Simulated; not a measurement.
Values are calculated unless marked as measured or tabulated.
Species: Br7+. Configuration: [Ne] 3s2 3p5 3d10 4p1 (not the ground configuration).

Level of theory: Dirac Kohn-Sham, LDA (Slater exchange, Perdew-Wang correlation), spin-unpolarised, spherical densities, point nucleus; open shells fill j = l - 1/2 first (a radial shooting solver on a logarithmic mesh with Libxc functionals).

Energy parts (eV):
part                       energy
total                  -70280.229
kinetic                 72058.585
electron-nucleus      -166298.370
Hartree                 26263.836
exchange-correlation    -2304.281

Orbitals (lengths in bohr, moments of r in powers of bohr; r(90%) holds 90 % of the orbital's charge):
[
 {"orbital": "1s1/2", "occ.": "2", "eigenvalue (eV)": "-13429.29", "<r>": "0.04280", "<r^2>": "0.002466", "<1/r>": "35.62", "r(90%)": "0.0765"},
 {"orbital": "2s1/2", "occ.": "2", "eigenvalue (eV)": "-1861.155", "<r>": "0.1894", "<r^2>": "0.04237", "<1/r>": "7.949", "r(90%)": "0.293"},
 {"orbital": "2p1/2", "occ.": "2", "eigenvalue (eV)": "-1691.458", "<r>": "0.1627", "<r^2>": "0.03250", "<1/r>": "7.925", "r(90%)": "0.266"},
 {"orbital": "2p3/2", "occ.": "4", "eigenvalue (eV)": "-1643.918", "<r>": "0.1666", "<r^2>": "0.03394", "<1/r>": "7.665", "r(90%)": "0.272"},
 {"orbital": "3s1/2", "occ.": "2", "eigenvalue (eV)": "-362.2480", "<r>": "0.5456", "<r^2>": "0.3419", "<1/r>": "2.635", "r(90%)": "0.810"},
 {"orbital": "3p1/2", "occ.": "2", "eigenvalue (eV)": "-302.7707", "<r>": "0.5477", "<r^2>": "0.3504", "<1/r>": "2.528", "r(90%)": "0.834"},
 {"orbital": "3p3/2", "occ.": "3", "eigenvalue (eV)": "-295.6808", "<r>": "0.5575", "<r^2>": "0.3629", "<1/r>": "2.467", "r(90%)": "0.848"},
 {"orbital": "3d3/2", "occ.": "4", "eigenvalue (eV)": "-191.6571", "<r>": "0.5587", "<r^2>": "0.3800", "<1/r>": "2.240", "r(90%)": "0.907"},
 {"orbital": "3d5/2", "occ.": "6", "eigenvalue (eV)": "-190.4819", "<r>": "0.5620", "<r^2>": "0.3844", "<1/r>": "2.225", "r(90%)": "0.912"},
 {"orbital": "4p1/2", "occ.": "1", "eigenvalue (eV)": "-100.2257", "<r>": "1.448", "<r^2>": "2.366", "<1/r>": "0.9315", "r(90%)": "2.09"},
 {"orbital": "4p3/2", "occ.": "0", "eigenvalue (eV)": "-98.9932", "<r>": "1.466", "<r^2>": "2.423", "<1/r>": "0.9179", "r(90%)": "2.12"}
]

The highest occupied level is 4p1/2 at -100.23 eV. The density falls to 0.001 e/bohr^3 at r = 2.54 bohr.

The calculation behind this took 0.12 s (wall time) on one thread (processor not recorded).
